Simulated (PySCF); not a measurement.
These are PBE-D3(BJ)/def2-TZVP // B3LYP-D3(BJ)/def2-TZVP (PySCF) values and carry that method's errors. Isolated molecules, 0 K electronic values unless said otherwise. Delta-SCF ions had no search for a lower state. Excitations are Tamm–Dancoff values on a coarser integration grid. The basis has no diffuse functions, so Rydberg states are missing or too high.

Reference species (SMILES): `ClC1=CC=C[SiH2]1` (neutral, multiplicity 1).

- T1 excitation (TDA) = 2.49 eV
- vertical ionisation energy (Delta-SCF) = 8.48 eV
- S1 oscillator strength = 0.142
- LUMO = -2.68 eV

Changed species: `Cl[SiH]1C=CC=C1`.

Question: Give the shifts of the T1 excitation (TDA), vertical ionisation energy (Delta-SCF), S1 oscillator strength and LUMO.

Answer: the T1 excitation (TDA) rises by 0.09 eV, to 2.58 eV; the vertical ionisation energy (Delta-SCF) goes up by 0.46 eV, to 8.94 eV; the S1 oscillator strength decreases by 0.110, to 0.032; the LUMO falls by 0.21 eV, to -2.89 eV.
